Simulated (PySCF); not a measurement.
Electronic absorption of C7H9FGe

Compound: C7H9FGe.
InChI=1S/C7H9FGe/c8-5-6-1-3-7(9)4-2-6/h1-4H,5H2,9H3

Method: TDDFT CAM-B3LYP/def2-SVPD, vertical, gas phase, core orbitals frozen in the response (PySCF 2.14.0, density-fitted response routines). Isolated species at its PBE0-D3(BJ)/def2-SVP geometry (one conformer only). The CAM-B3LYP/def2-SVPD calculation is non-relativistic and has no spin–orbit coupling, an omission that weighs most on germanium. Torsions of this conformer, `[F:1][CH2:2][c:3]1[cH:4][cH:5][c:6]([GeH3:7])[cH:8][cH:9]1`: F1–C2–C3–C4 -90°.

Task: Predict the UV-vis stick spectrum at this level.

Result: 

```tsv
state	E (eV)	E (kJ/mol)	λ (nm)	f	|μ| (D)	main configurations (H = HOMO, L = LUMO)
S1	5.31	512	233.5	0.0039	0.44	H-1→L (56%), H→L+1 (42%)
S2	5.91	570	209.8	0.136	2.46	H→L (73%), H-1→L+1 (24%)
S3	6.74	651	183.9	0.0062	0.49	H-2→L (95%)
S4	6.80	656	182.4	0.319	3.52	H→L+1 (51%), H-1→L (37%)
S5	6.83	659	181.5	0.944	6.04	H-1→L+1 (66%), H→L (22%)
S6	7.08	683	175.1	0.0002	0.09	H-2→L+1 (96%)
S7	7.12	687	174.1	0.0072	0.52	H→L+2 (74%), H→L+3 (19%)
S8	7.23	698	171.4	0.0022	0.28	H-1→L+2 (66%), H-1→L+3 (27%)
S9	7.51	725	165.0	0.0007	0.16	H-5→L (70%), H-7→L (23%)
S10	7.67	740	161.7	0.011	0.63	H→L+3 (68%), H→L+2 (19%)
```

Triplets, Tamm–Dancoff:

```json
{"state": "T1", "E (eV)": "3.97", "λ (nm)": "312.4", "main configurations (H = HOMO, L = LUMO)": "H→L (60%), H-1→L+1 (31%)"}
{"state": "T2", "E (eV)": "4.65", "λ (nm)": "266.9", "main configurations (H = HOMO, L = LUMO)": "H-1→L (78%), H→L+1 (18%)"}
{"state": "T3", "E (eV)": "4.71", "λ (nm)": "263.3", "main configurations (H = HOMO, L = LUMO)": "H-1→L+1 (64%), H→L (33%)"}
{"state": "T4", "E (eV)": "5.10", "λ (nm)": "243.0", "main configurations (H = HOMO, L = LUMO)": "H→L+1 (78%), H-1→L (19%)"}
```

The lowest singlet lies at 5.31 eV (234 nm, ultraviolet) and is very weak; its leading configuration is HOMO-1→LUMO (56%). The most intense listed level is S5 at 6.83 eV (181 nm, f = 0.944), 1.52 eV above S1. Löwdin shares by element: HOMO carbon 66% or more (atoms not listed hold the other 34%); LUMO carbon 59% or more (atoms not listed hold the other 41%). Of the 10 states listed, 4 reach f = 0.01 and 1 stays under 0.0005. The listed states span 2.36 eV, and the widest gap between neighbours is 0.83 eV (S2 to S3). Orbital energies (eV): HOMO-3 -10.99, HOMO-2 -10.25, HOMO-1 -8.84, HOMO -8.73, LUMO 0.05, LUMO+1 0.44, LUMO+2 0.93. The vertical ionisation energy (ΔSCF) is 9.29 eV, 1.62 eV above S10. Only the lowest 10 singlets were computed, as vertical energies without vibronic structure.

The run took 9.1 min (with the writing of density and orbital grids) on one thread of an Arm Neoverse N1, shared host with 64 logical CPUs at a one-minute load of 54, and the process peaked at 1.4 GiB of memory.
